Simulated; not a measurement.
Isolated molecules relaxed with PBE0-D4/def2-TZVP; ΔE leaves out vibrations. CCSD(T)/CBS is the MP2 limit (def2-TZVPP, def2-QZVPP) plus CCSD(T) − MP2 in def2-TZVPP, frozen cores. DFT in def2-TZVPP. One conformer a species, not always the lowest.

Consider the substitution at a C–C bond: `C[CH2][Al]([OH])[F]` + `CC(C)N` → `CNC(C)C` + `[CH3][Al]([OH])[F]`.

| level | ΔE (kJ/mol) | difference from CCSD(T)/CBS |
| --- | --- | --- |
| PBE-D4 | 13.2 | -1.6 |
| BLYP-D4 | 11.6 | -3.2 |
| PBE0-D4 | 13.7 | -1.1 |
| r2SCANh-D4 | 12.8 | -2.0 |
| B2PLYP | 14.1 | -0.7 |
| r2SCANh | 13.4 | -1.4 |
| BHLYP | 13.7 | -1.1 |
| HF/def2-TZVPP | 14.5 | -0.3 |
| HF/CBS(def2) | 14.4 | -0.4 |
| CCSD/CBS(def2) | 15.5 | 0.7 |
| CCSD(T)/CBS | 14.8 | 0 |

Largest T1 diagnostic among the species: 0.012.

Leaving LDA and LC-ωPBE aside and taking each functional with its dispersion term where it has one, the values, not all of them listed here, spread over 3.2 kJ/mol, from CAM-B3LYP-D4 to PBE-QIDH. LDA lies −5.4 kJ/mol from PBE without D4. At CCSD(T), def2-SVP lies −4.2 kJ/mol from the extrapolated value and def2-TZVPP −0.9 kJ/mol.

CCSD(T)/CBS has its own doubt, a few kJ/mol and more with outer-core shells, so smaller differences from it don't rank the levels.

Wall times of runs on species here (8 to 16 atoms): BLYP-D4/def2-TZVPP single point (4 runs), 1.2 to 2.5 s each; CCSD(T)/def2-TZVPP single point (4 runs), 35 s to 9.6 min each. They ran on 2 to 4 threads of Arm Neoverse V2 (where recorded). Some hosts were shared, so the times are rough. The program was a development build.
